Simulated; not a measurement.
Total energies of the cluster Si6C3 from the program at PBE-D4/def2-SVP, gas phase (1 Eh = 27.2114 eV = 2625.5 kJ/mol). The reference geometry is relaxed at B3LYP-D4/def2-SVP.

Cartesian coordinates in Å:
```
Si 1.484 1.791 -0.286
Si -1.980 1.197 0.370
Si -0.032 -1.641 -1.629
Si 1.937 -0.985 -0.248
Si -1.468 -1.567 0.409
Si 0.159 0.992 1.734
C -0.101 -0.085 -0.602
C 0.299 -1.075 0.590
C -0.298 1.372 -0.337
```

```tsv
state	geometry	energy (Eh)
charge 0 singlet	reference	-1849.47389
charge -1 doublet	reference	-1849.54837
charge -1 doublet	relaxed at B3LYP-D4/def2-SVPD	-1849.56040
free Si atom (triplet)	–	-289.12416
free C atom (triplet)	–	-37.75124
```

(1) Work out the vertical electron affinity, to the doublet.

(2) How much does the charge -1 doublet relax, and what is the adiabatic electron affinity?

(3) What is the binding energy per atom against free atoms?

(1) E(charge 0 singlet) − E(charge -1 doublet) = -1849.47389 − (-1849.54837) = 0.07448 Eh = 2.03 eV. The basis lacks diffuse functions, which makes affinities too small.

(2) Relaxation: -1849.54837 − (-1849.56040) = 0.01203 Eh = 0.33 eV. Adiabatic electron affinity: 0.08651 Eh = 2.35 eV, without zero-point energy. 

(3) Atoms: 6 × (-289.12416) + 3 × (-37.75124) = -1847.99868 Eh. Binding: -1847.99868 − (-1849.47389) = 1.47521 Eh = 40.14 eV, or 4.46 eV for each of 9 atoms (no zero-point energy, no counterpoise term).

The restricted singlet is unstable towards broken spin symmetry in Hartree–Fock (as tested in another run); at PBE-D4/def2-SVP this wasn't settled. At PBE-D4/def2-SVP the highest occupied level of the charge -1 doublet lies above zero (up to 0.04 eV). By energy differences its removal costs 2.03 eV (vertical, to the charge 0 singlet, at PBE-D4/def2-SVP); self-interaction error and the lack of diffuse functions both raise the level. 

The structure comes from a short search, and lower isomers may exist.

Time and hardware: 3 timed runs behind this (PBE-D4/def2-SVP single point; inputs of 9 atoms) took 3.1 to 6.5 s of wall time each, on 4 threads of Arm Neoverse V1. Launch command: `dft run in.yaml --threads 4 --pin off --events-out ev --progress --plain --max-ram 4787MiB`. The hosts were shared with other jobs. The program was a development build.
